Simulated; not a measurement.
Results of a calculation; reference values are marked as such.
Kinetic energies: the exact non-interacting value of the Kohn-Sham orbitals and orbital-free approximations, in hartree. Species: Ra [Rn] 7s2; Ca [Ar] 4s2; Ba+ [Xe] 6s1; Hg2+ [Xe] 4f14 5d10. Code: a radial shooting solver on a logarithmic mesh with Libxc functionals. Model: non-relativistic Kohn-Sham, LDA (Slater exchange, Perdew-Wang correlation), spin-polarised, spherical densities, point nucleus. Every spin shell is full or empty, so the densities are truly spherical. Functionals are evaluated on that one density, not self-consistently.

| functional | Ra | Ca | Ba+ | Hg2+ |
|---|---|---|---|---|
| exact | 23081.9 | 674.655 | 7876.04 | 18397.2 |
| Thomas-Fermi | 22052 | 627.72 | 7470.0 | 17547 |
| von Weizsacker | 7907.4 | 381.45 | 3151.6 | 6509.1 |
| TF + vW | 29959 | 1009.2 | 10622 | 24056 |
| TF + vW/9 | 22931 | 670.10 | 7820.1 | 18270 |
| TF + vW/5 | 23633 | 704.01 | 8100.3 | 18849 |
| LC94 | 23090 | 675.06 | 7878.3 | 18399 |
| APBEK | 23095 | 675.86 | 7882.0 | 18404 |
| revAPBEK | 23125 | 677.96 | 7895.1 | 18429 |
| Perdew 92 | 22932 | 670.18 | 7820.8 | 18271 |
| Thakkar | 22899 | 673.09 | 7824.9 | 18252 |
| LKT | 26624 | 862.28 | 9318.3 | 21321 |
| PG1 | 25840 | 825.22 | 9006.1 | 20676 |
| DePristo-Kress | 23038 | 674.58 | 7864.4 | 18359 |
| Ernzerhof | 22976 | 673.58 | 7840.5 | 18309 |

Cost: 4 timed runs behind this took 0.14 to 0.27 s of wall time each, on one thread (processor not recorded).
